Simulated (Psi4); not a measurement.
CH8GaO2P (SMILES P.[CH3][Ga]([OH])[OH]), singlet, geometry from GFN2-xTB (such geometries of metal compounds can be far from the true shape); HF/def2-TZVP run with Psi4 1.11.

Input for Psi4:
```
memory 2 GB

molecule mol {
0 1
  Ga    0.051074    0.252608    0.544725
  C     2.049013    0.443856    0.755070
  H     2.521983   -0.521342    0.588263
  H     2.312740    0.786315    1.755147
  H     2.446008    1.158662    0.034339
  O    -0.734860   -1.285935    0.878602
  H    -1.471827   -1.434705    1.464696
  O    -1.105884    1.572918    0.487619
  H    -0.936179    2.508462    0.438587
  P    -0.172149   -0.768604   -1.961322
  H     0.091504   -2.119572   -1.847774
  H     0.011100   -0.715113   -3.336038
  H    -1.544508   -0.923517   -2.024054
}

set basis def2-tzvp
set reference rhf

energy('scf')
print_variables()
```

Q: What does Psi4 print? Leave out banner, timings and long lists.

A: 
```
   => Loading Basis Set <=

    Name: DEF2-TZVP
    Role: ORBITAL
    Keyword: BASIS

         ---------------------------------------------------------
                                   SCF
               by Justin Turney, Rob Parrish, Andy Simmonett
                          and Daniel G. A. Smith
                              RHF Reference
         ---------------------------------------------------------

  ==> Geometry <==

    Molecular point group: c1
    Full point group: C1

    Geometry (in Angstrom), charge = 0, multiplicity = 1:

       Center              X                  Y                   Z               Mass
    ------------   -----------------  -----------------  -----------------  -----------------
         GA           0.072189366742     0.237797651419     0.513401547648    68.925573500000
         C            2.070128366742     0.429045651419     0.723746547648    12.000000000000
         H            2.543098366742    -0.536152348581     0.556939547648     1.007825032230
         H            2.333855366742     0.771504651419     1.723823547648     1.007825032230
         H            2.467123366742     1.143851651419     0.003015547648     1.007825032230
         O           -0.713744633258    -1.300745348581     0.847278547648    15.994914619570
         H           -1.450711633258    -1.449515348581     1.433372547648     1.007825032230
         O           -1.084768633258     1.558107651419     0.456295547648    15.994914619570
         H           -0.915063633258     2.493651651419     0.407263547648     1.007825032230
         P           -0.151033633258    -0.783414348581    -1.992645452352    30.973761998420
         H            0.112619366742    -2.134382348581    -1.879097452352     1.007825032230
         H            0.032215366742    -0.729923348581    -3.367361452352     1.007825032230
         H           -1.523392633258    -0.938327348581    -2.055377452352     1.007825032230

  Running in c1 symmetry.

  Rotational constants: A =      0.09749  B =      0.05664  C =      0.05193 [cm^-1]
  Rotational constants: A =   2922.63359  B =   1697.96914  C =   1556.92245 [MHz]
  Nuclear repulsion =  483.207064673417847

  Charge       = 0
  Multiplicity = 1
  Electrons    = 76
  Nalpha       = 38
  Nbeta        = 38

  ==> Algorithm <==

  SCF Algorithm Type is DF.
  DIIS enabled.
  MOM disabled.
  Fractional occupation disabled.
  Guess Type is SAD.
  Energy threshold   = 1.00e-06
  Density threshold  = 1.00e-06
  Integral threshold = 1.00e-12

  ==> Primary Basis <==

  Basis Set: DEF2-TZVP
    Blend: DEF2-TZVP
    Number of shells: 94
    Number of basis functions: 226
    Number of Cartesian functions: 253
    Spherical Harmonics?: true
    Max angular momentum: 3

   => Loading Basis Set <=

    Name: (DEF2-TZVP AUX)
    Role: JKFIT
    Keyword: DF_BASIS_SCF

  ==> Integral Setup <==

  SCF_SUBTYPE=INCORE selected. In-core MEM_DF algorithm will be used.
  Using in-core AOs.

  ==> MemDFJK: Density-Fitted J/K Matrices <==

    J tasked:                   Yes
    K tasked:                   Yes
    wK tasked:                   No
    Algorithm:                 Core
    Schwarz Cutoff:           1E-12
    Mask sparsity (%):       6.4688
    Fitting Condition:        1E-10

   => Auxiliary Basis Set <=

  Basis Set: (DEF2-TZVP AUX)
    Blend: DEF2-UNIVERSAL-JKFIT
    Number of shells: 221
    Number of basis functions: 767
    Number of Cartesian functions: 961
    Spherical Harmonics?: true
    Max angular momentum: 5

  Minimum eigenvalue in the overlap matrix is 1.1467521617E-03.
  Reciprocal condition number of the overlap matrix is 1.6602805441E-04.
    Using symmetric orthogonalization.

  ==> Pre-Iterations <==

  SCF Guess: Superposition of Atomic Densities via on-the-fly atomic UHF (no occupation information).

   -------------------------
    Irrep   Nso     Nmo
   -------------------------
     A        226     226
   -------------------------
    Total     226     226
   -------------------------

  ==> Iterations <==

                           Total Energy        Delta E     RMS |[F,P]|

   @DF-RHF iter SAD: -2451.40288414369752   -2.45140e+03   0.00000e+00
   @DF-RHF iter   1: -2454.59617281344617   -3.19329e+00   1.33438e-02 ADIIS/DIIS
   @DF-RHF iter   2: -2453.99867344414952    5.97499e-01   1.75338e-02 ADIIS/DIIS
   @DF-RHF iter   3: -2456.37171838388167   -2.37304e+00   7.60379e-04 ADIIS/DIIS
   @DF-RHF iter   4: -2456.38620438539465   -1.44860e-02   2.92682e-04 ADIIS/DIIS
   @DF-RHF iter   5: -2456.38812382194828   -1.91944e-03   8.59069e-05 DIIS
   @DF-RHF iter   6: -2456.38841115564719   -2.87334e-04   2.13248e-05 DIIS
   @DF-RHF iter   7: -2456.38843390767943   -2.27520e-05   6.65803e-06 DIIS
   @DF-RHF iter   8: -2456.38843615456790   -2.24689e-06   1.79353e-06 DIIS
   @DF-RHF iter   9: -2456.38843635712647   -2.02559e-07   4.80763e-07 DIIS
  Energy and wave function converged.

  ==> Post-Iterations <==

    Orbital Energies [Eh]
    ---------------------

    Doubly Occupied:

[...]
    Virtual:

[...]
    Final Occupation by Irrep:
              A
    DOCC [    38 ]
    NA   [    38 ]
    NB   [    38 ]

  @DF-RHF Final Energy: -2456.38843635712647

   => Energetics <=

    Nuclear Repulsion Energy =            483.2070646734178467
    One-Electron Energy =               -4386.5007294820970856
    Two-Electron Energy =                1446.9052284515528299
    Total Energy =                      -2456.3884363571264657

Computation Completed

Properties will be evaluated at   0.000000,   0.000000,   0.000000 [a0]

Properties computed using the SCF density matrix

 Multipole Moments:

 ------------------------------------------------------------------------------------
     Multipole            Electronic (a.u.)      Nuclear  (a.u.)        Total (a.u.)
 ------------------------------------------------------------------------------------

 L = 1.  Multiply by 2.5417464519 to convert [e a0] to [Debye]
 Dipole X            :         -2.8213295            3.0325831            0.2112536
 Dipole Y            :          2.2552299           -2.1270918            0.1281381
 Dipole Z            :          3.7930888           -4.4986506           -0.7055618
 Magnitude           :                                                    0.7475727

 ------------------------------------------------------------------------------------

  Variable Map:
  ----------------------------------------------------------------------------
[...]
  Array Variable Map:
  ----------------------------------------------------------------------------
[...]
[...]
```
